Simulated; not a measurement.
Values are calculated unless marked as measured or tabulated.
He, 2 electrons, occupied as 1s1 2p1 (not the ground configuration).

Code: a radial shooting solver on a logarithmic mesh with Libxc functionals. Model: non-relativistic Kohn-Sham, MS2 meta-GGA, spin-polarised, spherical densities, point nucleus; open shells are filled with parallel spins first; meta-GGA in the generalised Kohn-Sham scheme.

Energy parts (Ry):
part                    energy
total                 -4.28242
kinetic                4.26041
electron-nucleus      -9.05091
Hartree                1.97264
exchange-correlation  -1.46456

Orbitals (lengths in bohr, moments of r in powers of bohr; r(max) is where P^2 peaks; r(90%) holds 90 % of the orbital's charge):
| orbital | occ. | eigenvalue (Ry) | <r> | r(max) | r(90%) |
|---|---|---|---|---|---|
| 1s up | 1 | -2.64133 | 0.7611 | 0.4978 | 1.36 |
| 2p up | 1 | -0.12720 | 4.707 | 3.797 | 7.63 |

The highest occupied level is 2p up at -1.731 eV. Virial ratio -V/T = 2.00516. The electron density at the nucleus is 2.554 e/bohr^3. The spin density at the nucleus is 2.554 e/bohr^3 (1s 2.554), a Fermi contact field of 134 T. Summed over all electrons, <r^2> = 27.80 bohr^2, which gives a Langevin (diamagnetic) susceptibility term of -22 x 10^-6 cm^3/mol.

Empty levels of this run are not shown, since the potential may be unsettled where no density lies.

The run behind this took 0.07 s of wall time on one thread (processor not recorded).
